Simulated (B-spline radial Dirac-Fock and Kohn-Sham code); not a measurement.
In the model described below, an M5 (3d5/2) vacancy in the Md³⁺ ion, [Rn] 5f12, lives for 0.14 fs, which corresponds to a natural width of 4.80 eV. Out of 1000 such holes, about 65 decay by emitting a photon and the rest by ordinary Auger emission. The strongest X-ray line is Mα1 (M5-N7) (its energy is left out as unreliable), with 84 % of the radiative rate. The strongest electron group is M5-N6N7 (its energy is left out as unreliable), with 17 % of the non-radiative rate.

Input file task.json (cfg lists n, l and occupation; rrms is the nuclear radius in fm):

```json
{"items": [{
  "Z": 101,
  "q": 3,
  "cfg": [[1, 0, 2], [2, 0, 2], [2, 1, 6], [3, 0, 2], [3, 1, 6], [3, 2, 10], [4, 0, 2], [4, 1, 6], [4, 2, 10], [4, 3, 14], [5, 0, 2], [5, 1, 6], [5, 2, 10], [5, 3, 12], [6, 0, 2], [6, 1, 6]],
  "A": 258,
  "rrms": 5.8921,
  "do": ["binding", "quiet", "decay"],
  "holes": ["K", "L1", "L2", "L3", "M1", "M2", "M3", "M4", "M5", "N1", "N2", "N3", "N4", "N5", "N6", "N7"]
}]}
```

Command: `python xray_run.py task.json out`

These are calculated numbers from a radial finite-basis atomic code; the model is a relativistic independent-particle model: LDA orbitals of the hole state, radiative multipoles to third order, Auger rates from the Coulomb interaction with a continuum orbital, Dirac-Fock energies.
